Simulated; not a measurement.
Mg(vinyl)2 (C4H6Mg). Total charge 0; triplet. Geometry PBE0-D4/def2-SVP, that of the neutral singlet; atoms count from 1.

```csv
atom,x (Å),y (Å),z (Å)
Mg1,0.081,-0.042,-0.041
C2,1.230,0.825,1.464
C3,1.674,2.093,1.388
H4,1.529,0.295,2.383
H5,1.459,2.751,0.533
H6,2.285,2.565,2.172
C7,-1.076,-0.909,-1.539
C8,-1.796,-2.025,-1.329
H9,-1.152,-0.506,-2.562
H10,-1.823,-2.546,-0.361
H11,-2.411,-2.500,-2.109
```

At PBE0-D4/def2-TZVP a singlet of charge 0 lies 4.01 eV below the triplet at the same geometry.

(1) Estimate the Mulliken populations from the PBE0/def2-TZVP orbitals of the program.

(2) Where does the spin sit?

(3) And the Mayer bond orders between bonded heavy atoms (over 0.3)?

Answers

(1) 
| atom | charge (e) | spin (α − β) |
| --- | --- | --- |
| Mg1 | 0.57 | 0.10 |
| C2 | -0.35 | -0.01 |
| C3 | -0.30 | 0.01 |
| H4 | 0.12 | 0.00 |
| H5 | 0.11 | 0.00 |
| H6 | 0.11 | 0.00 |
| C7 | -0.37 | 1.01 |
| C8 | -0.27 | 1.05 |
| H9 | 0.13 | -0.05 |
| H10 | 0.12 | -0.05 |
| H11 | 0.13 | -0.06 |
Mulliken values and Mayer orders depend strongly on the basis.

(2) Summed by element: Mg 0.10, C 2.06, H -0.16, of 2 unpaired in all. Largest on single atoms: C8 1.05, C7 1.01, Mg1 0.10.

(3) Mg1–C2 0.81 (2.08 Å); Mg1–C7 0.93 (2.08 Å); C2–C3 1.99 (1.34 Å); C7–C8 0.98 (1.34 Å).
